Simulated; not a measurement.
Results of a calculation; reference values are marked as such.
All-electron atom: U LIX in [Ar] 3d10 4s2 4p4. Code: a radial shooting solver on a logarithmic mesh with Libxc functionals. Model: scalar-relativistic Kohn-Sham, BLYP, spin-polarised, spherical densities, finite nucleus; open shells are filled with parallel spins first (spin-orbit coupling, left out, can overturn this in heavy ions); Fermi nuclear charge, rms radius 5.8571 fm.

Unscreened Slater integrals over Kohn-Sham orbitals (hartree). They are taken over the spin-up orbitals.

F0(4p,4p): 2.9680
F2(4p,4p): 1.5347
F0(4p,4s): 3.0274
G1(4p,4s): 2.0232
F0(4p,3d): 3.7480
F2(4p,3d): 1.1086
G1(4p,3d): 0.35796
G3(4p,3d): 0.36536
F0(4s,4s): 3.0939
F0(4s,3d): 3.8586
G2(4s,3d): 0.38312
F0(3d,3d): 6.7118
F2(3d,3d): 3.4446
F4(3d,3d): 2.2222

Derived for the open shells (J is the average intra-shell exchange parameter used in DFT+U). 4p: J = F2/5 = 0.3069 hartree.

Run time: the calculation behind this took 0.18 s (wall time) on one thread (processor not recorded).
